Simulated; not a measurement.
The numbers below are computed, except where a source is named.
Species: Np4+. Configuration: [Hg] 5f3 6p5.75 7s0.25 (fractional occupations, a model configuration).

Code: a radial shooting solver on a logarithmic mesh with Libxc functionals. Model: Dirac Kohn-Sham, PBE, spin-unpolarised, spherical densities, point nucleus; open shells fill j = l - 1/2 first.

Energy parts (hartree):
total: -28876.6264
kinetic: 35661.7963
electron-nucleus: -74667.2153
Hartree: 10615.8875
exchange-correlation: -487.0950

Orbitals (lengths in bohr, moments of r in powers of bohr):
\begin{tabular}{lrrrrr}
orbital & occ. & eigenvalue (hartree) & <r> & <r^4> & <1/r> \\ \hline
1s1/2 & 2 & -4372.393 & 0.01342 & 1.843e-07 & 125.5 \\
2s1/2 & 2 & -821.1240 & 0.05555 & 0.00002489 & 31.79 \\
2p1/2 & 2 & -791.8513 & 0.04493 & 0.00001422 & 31.66 \\
2p3/2 & 4 & -643.3066 & 0.05531 & 0.00002735 & 23.07 \\
3s1/2 & 2 & -209.1358 & 0.1447 & 0.0008853 & 11.54 \\
3p1/2 & 2 & -195.8840 & 0.1359 & 0.0007504 & 11.43 \\
3p3/2 & 4 & -161.5569 & 0.1546 & 0.001208 & 9.158 \\
3d3/2 & 4 & -140.7671 & 0.1332 & 0.0007628 & 9.062 \\
3d5/2 & 6 & -133.8499 & 0.1387 & 0.0008737 & 8.609 \\
4s1/2 & 2 & -54.76244 & 0.3143 & 0.01788 & 4.946 \\
4p1/2 & 2 & -48.78260 & 0.3125 & 0.01818 & 4.829 \\
4p3/2 & 4 & -39.78315 & 0.3493 & 0.02800 & 4.049 \\
4d3/2 & 4 & -30.31919 & 0.3456 & 0.02921 & 3.870 \\
4d5/2 & 6 & -28.67078 & 0.3566 & 0.03289 & 3.712 \\
4f5/2 & 6 & -16.22941 & 0.3448 & 0.03446 & 3.449 \\
4f7/2 & 8 & -15.79573 & 0.3502 & 0.03650 & 3.389 \\
5s1/2 & 2 & -13.39062 & 0.6530 & 0.3183 & 2.201 \\
5p1/2 & 2 & -11.05269 & 0.6785 & 0.3809 & 2.088 \\
5p3/2 & 4 & -8.89097 & 0.7571 & 0.5902 & 1.799 \\
5d3/2 & 4 & -5.47431 & 0.8438 & 0.9808 & 1.580 \\
5d5/2 & 6 & -5.15115 & 0.8711 & 1.115 & 1.520 \\
6s1/2 & 2 & -3.21218 & 1.410 & 6.910 & 0.9479 \\
6p1/2 & 2 & -2.50634 & 1.552 & 10.38 & 0.8515 \\
6p3/2 & 3.75 & -2.11255 & 1.746 & 16.57 & 0.7399 \\
5f5/2 & 3 & -1.56784 & 1.260 & 6.586 & 1.038 \\
5f7/2 & 0 & -1.52714 & 1.286 & 7.150 & 1.016 \\
6d3/2 & 0 & -1.26058 & 2.259 & 48.86 & 0.5628 \\
6d5/2 & 0 & -1.21968 & 2.329 & 54.97 & 0.5444 \\
7s1/2 & 0.25 & -1.15268 & 3.001 & 135.7 & 0.4293 \\
7p1/2 & 0 & -0.95226 & 3.369 & 216.1 & 0.3813 \\
7p3/2 & 0 & -0.86313 & 3.679 & 304.9 & 0.3471 \\
\end{tabular}

The highest occupied level is 7s1/2 at -31.366 eV. The configuration is held as typed, so some empty levels lie below it. Summed over all electrons, <r^2> = 48.54 bohr^2, which gives a Langevin (diamagnetic) susceptibility term of -38.4 x 10^-6 cm^3/mol.

Timing: the run behind this took 0.23 s on one thread (processor not recorded).
